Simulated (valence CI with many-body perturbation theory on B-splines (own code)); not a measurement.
**Level structure of Es⁸⁵⁺**

Calculated by relativistic CI+MBPT: four valence electrons over a frozen Dirac-Fock core [Ne], a basis of 11 s, 11 p, 10 d, 8 f, 5 g, 2 h functions for each j, with the one-electron correlation potential Σ1 (screened to all orders), the two-electron term Σ2, the three-electron term Σ3, Breit, model QED; selected single and double excitations, second order for the rest, scaled by the run's own slope (own B-spline code, finite nucleus).

No measured spectrum was set against this ion. As an estimate, large intervals hold to a few tenths of a per cent, small ones and those within an open d or f shell to about a per cent. Among the levels kept, up to 610 cm⁻¹ of a level comes from second order outside the variational space, and about a tenth of that is noise between levels of different J, which matters for small intervals.

Levels 91 to 135 of 165, with energies above the lowest level, (3s^2 3p1/2^2) J=0. "Leading %" is the weight of the configuration and term that name the level; weights of strongly mixed levels are sums over their largest components and can fall short, so below about 35 % the name and the second component can differ from the true leading terms, or belong to a minority configuration. In the jj column 3d3/2^4 stands for four electrons in 3d with j = 3/2.

| No. | Configuration | Term | J | E (× 10³ cm⁻¹) | Leading % | g | Leading jj | Second component |
| --- | --- | --- | --- | --- | --- | --- | --- | --- |
| 91 | 3p³3d | ¹P° | 1 | 34723 | 20 | 1.115 | 3p1/2^2 3p3/2 3d5/2 (69 %) | 19 % 3p³3d ³P° |
| 92 | 3s3p3d² | ³D° | 1 | 34734 | 51 | 1.009 | 3s 3p1/2 3d3/2 3d5/2 (96 %) | 12 % 3s3p3d² ³P° |
| 93 | 3s3p3d² | ³P° | 0 | 34772 | 49 |  | 3s 3p1/2 3d3/2 3d5/2 (98 %) | 26 % 3s3p3d² ⁵D° |
| 94 | 3s3p3d² | ⁵D° | 3 | 34900 | 19 | 1.198 | 3s 3p1/2 3d3/2 3d5/2 (82 %) | 9 % 3s3p3d² ⁵F° |
| 95 | 3s3p3d² | ³P° | 2 | 34905 | 22 | 1.307 | 3s 3p1/2 3d3/2 3d5/2 (100 %) | 17 % 3s3p3d² ⁵D° |
| 96 | 3s3p3d² | ³F° | 4 | 34978 | 42 | 1.205 | 3s 3p1/2 3d3/2 3d5/2 (85 %) | 15 % 3s3p3d² ⁵D° |
| 97 | 3s²3d² | ³F | 4 | 35042 | 75 | 1.169 | 3s^2 3d5/2^2 (98 %) | 23 % 3s²3d² ¹G |
| 98 | 3s3p3d² | ³D° | 2 | 35106 | 21 | 1.167 | 3s 3p1/2 3d3/2 3d5/2 (85 %) | 13 % 3s3p3d² ³F° |
| 99 | 3s3p3d² | ³G° | 3 | 35112 | 24 | 1.024 | 3s 3p1/2 3d3/2 3d5/2 (85 %) | 17 % 3s3p3d² ¹F° |
| 100 | 3s²3d² | ¹D | 2 | 35164 | 47 | 1.183 | 3s^2 3d5/2^2 (98 %) | 45 % 3s²3d² ³P |
| 101 | 3s3p3d² | ¹P° | 1 | 35246 | 13 | 1.095 | 3s 3p1/2 3d3/2 3d5/2 (73 %) | 11 % 3s3p3d² ³D° |
| 102 | 3s²3d² | ¹S | 0 | 35475 | 63 |  | 3s^2 3d5/2^2 (98 %) | 35 % 3s²3d² ³P |
| 103 | 3s3p3d² | ⁵D° | 4 | 36963 | 35 | 1.287 | 3s 3p1/2 3d5/2^2 (99 %) | 19 % 3s3p3d² ⁵F° |
| 104 | 3p²3d² | ³F | 3 | 36986 | 34 | 1.059 | 3p1/2^2 3d3/2 3d5/2 (99 %) | 20 % 3p²3d² ⁵G |
| 105 | 3p²3d² | ³P | 2 | 37117 | 23 | 1.148 | 3p1/2^2 3d3/2 3d5/2 (99 %) | 9 % 3p²3d² ⁵P |
| 106 | 3s3p3d² | ³D° | 2 | 37137 | 25 | 1.340 | 3s 3p1/2 3d5/2^2 (100 %) | 18 % 3s3p3d² ³P° |
| 107 | 3p²3d² | ¹G | 4 | 37157 | 27 | 1.032 | 3p1/2^2 3d3/2 3d5/2 (99 %) | 21 % 3p²3d² ³H |
| 108 | 3s3p3d² | ³G° | 5 | 37160 | 40 | 1.194 | 3s 3p1/2 3d5/2^2 (99 %) | 21 % 3s3p3d² ⁵G° |
| 109 | 3p²3d² | ³P | 1 | 37190 | 38 | 1.484 | 3p1/2^2 3d3/2 3d5/2 (99 %) | 30 % 3p²3d² ⁵D |
| 110 | 3s3p3d² | ³D° | 3 | 37324 | 30 | 1.209 | 3s 3p1/2 3d5/2^2 (100 %) | 22 % 3s3p3d² ³F° |
| 111 | 3s3p3d² | ³G° | 4 | 37353 | 29 | 1.053 | 3s 3p1/2 3d5/2^2 (99 %) | 18 % 3s3p3d² ¹G° |
| 112 | 3s3p3d² | ³D° | 3 | 37378 | 37 | 1.142 | 3s 3p1/2 3d5/2^2 (97 %) | 16 % 3s3p3d² ³F° |
| 113 | 3s3p3d² | ³F° | 2 | 37436 | 26 | 1.045 | 3s 3p1/2 3d5/2^2 (98 %) | 24 % 3s3p3d² ¹D° |
| 114 | 3s3p3d² | ³P° | 1 | 37448 | 30 | 1.157 | 3s 3p1/2 3d5/2^2 (98 %) | 22 % 3s3p3d² ³D° |
| 115 | 3s3p3d² | ³P° | 0 | 37475 | 75 |  | 3s 3p1/2 3d5/2^2 (99 %) | 19 % 3s3p3d² ⁵D° |
| 116 | 3s3p3d² | ³P° | 1 | 37686 | 48 | 1.282 | 3s 3p1/2 3d5/2^2 (98 %) | 19 % 3s3p3d² ¹P° |
| 117 | 3s3p³ | ³P° | 2 | 39142 | 50 | 1.456 | 3s 3p3/2^3 (99 %) | 20 % 3s3p³ ⁵S° |
| 118 | 3s3p³ | ¹P° | 1 | 39561 | 35 | 1.157 | 3s 3p3/2^3 (99 %) | 26 % 3s3p³ ³D° |
| 119 | 3p²3d² | ³F | 4 | 39723 | 34 | 1.170 | 3p1/2^2 3d5/2^2 (99 %) | 13 % 3p²3d² ⁵D |
| 120 | 3p²3d² | ³P | 2 | 39848 | 23 | 1.183 | 3p1/2^2 3d5/2^2 (99 %) | 16 % 3p²3d² ³F |
| 121 | 3p²3d² | ³P | 0 | 40155 | 62 |  | 3p1/2^2 3d5/2^2 (99 %) | 20 % 3p²3d² ¹S |
| 122 | 3p⁴ | ¹D | 2 | 41437 | 21 | 1.278 | 3s 3p3/2^2 3d3/2 (68 %) | 15 % 3s3p²3d ⁵P |
| 123 | 3p⁴ | ³P | 1 | 41539 | 35 | 1.738 | 3s 3p3/2^2 3d3/2 (64 %) | 29 % 3s3p²3d ⁵P |
| 124 | 3s3p²3d | ³F | 3 | 41641 | 25 | 1.255 | 3s 3p3/2^2 3d3/2 (99 %) | 24 % 3s3p²3d ⁵D |
| 125 | 3p⁴ | ³P | 1 | 41670 | 44 | 1.438 | 3s 3p3/2^2 3d3/2 (55 %) | 14 % 3s3p²3d ⁵P |
| 126 | 3s3p²3d | ³F | 4 | 41700 | 43 | 1.192 | 3s 3p3/2^2 3d3/2 (99 %) | 22 % 3s3p²3d ⁵F |
| 127 | 3p⁴ | ¹D | 2 | 41728 | 26 | 1.180 | 3s 3p3/2^2 3d3/2 (60 %) | 16 % 3s3p²3d ⁵D |
| 128 | 3s3p²3d | ³D | 1 | 42025 | 60 | 0.618 | 3s 3p3/2^2 3d3/2 (95 %) | 14 % 3s3p²3d ⁵F |
| 129 | 3s3p²3d | ³D | 2 | 42175 | 47 | 1.091 | 3s 3p3/2^2 3d3/2 (97 %) | 25 % 3s3p²3d ¹D |
| 130 | 3s3p²3d | ³F | 3 | 42178 | 32 | 0.985 | 3s 3p3/2^2 3d3/2 (99 %) | 30 % 3s3p²3d ¹F |
| 131 | 3s3p²3d | ³P | 0 | 42194 | 80 |  | 3s 3p3/2^2 3d3/2 (98 %) | 10 % 3s3p²3d ⁵D |
| 132 | 3s3p²3d | ³D | 1 | 42313 | 37 | 1.036 | 3s 3p3/2^2 3d3/2 (84 %) | 18 % 3s3p²3d ³P |
| 133 | 3s3p²3d | ³F | 2 | 42375 | 25 | 1.039 | 3s 3p3/2^2 3d3/2 (73 %) | 19 % 3s3p²3d ³D |
| 134 | 3p³3d | ³F° | 2 | 43832 | 37 | 1.003 | 3p1/2 3p3/2^2 3d3/2 (80 %) | 18 % 3p³3d ³D° |
| 135 | 3s3p²3d | ⁵F | 5 | 43852 | 64 | 1.303 | 3s 3p3/2^2 3d5/2 (100 %) | 36 % 3s3p²3d ³G |

Where two levels of one J and parity lie close, their mixing, g and order are uncertain.

The calculation behind this needed 1.8 min of wall time on one thread of Arm Neoverse V1. The host was shared with other jobs.
